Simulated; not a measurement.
Series: Ge29H36 with surface Ge-H replaced by Ge-CH3. Gas-phase values, no solvent. Each species was relaxed from one start; no search for lower structures was made at this level.

Computed with PBE-D3(BJ)/def2-SVP.

```csv
species,vertical ionisation energy (Delta-SCF) (eV),HOMO (eV),LUMO (eV),dipole moment (D)
"1 of 12 monohydride sites (Ge29H35(CH3)1 nanodot, groups spread as far apart as possible)",7.16,-5.86,-2.00,?
"2 of 12 monohydride sites (Ge29H34(CH3)2 nanodot, groups spread as far apart as possible)",?,-5.81,-1.96,–
"4 of 12 monohydride sites (Ge29H32(CH3)4 nanodot, groups spread as far apart as possible)",?,-5.75,-1.89,0.00
"6 of 12 monohydride sites (Ge29H30(CH3)6 nanodot, groups spread as far apart as possible)",–,-5.66,-1.84,1.23
```

Question: Some entries are withheld; supply them.

Answer: 
- 1 of 12 monohydride sites (Ge29H35(CH3)1 nanodot, groups spread as far apart as possible), dipole moment (D): 1.02
- 2 of 12 monohydride sites (Ge29H34(CH3)2 nanodot, groups spread as far apart as possible), vertical ionisation energy (Delta-SCF) (eV): 7.11
- 4 of 12 monohydride sites (Ge29H32(CH3)4 nanodot, groups spread as far apart as possible), vertical ionisation energy (Delta-SCF) (eV): 7.01
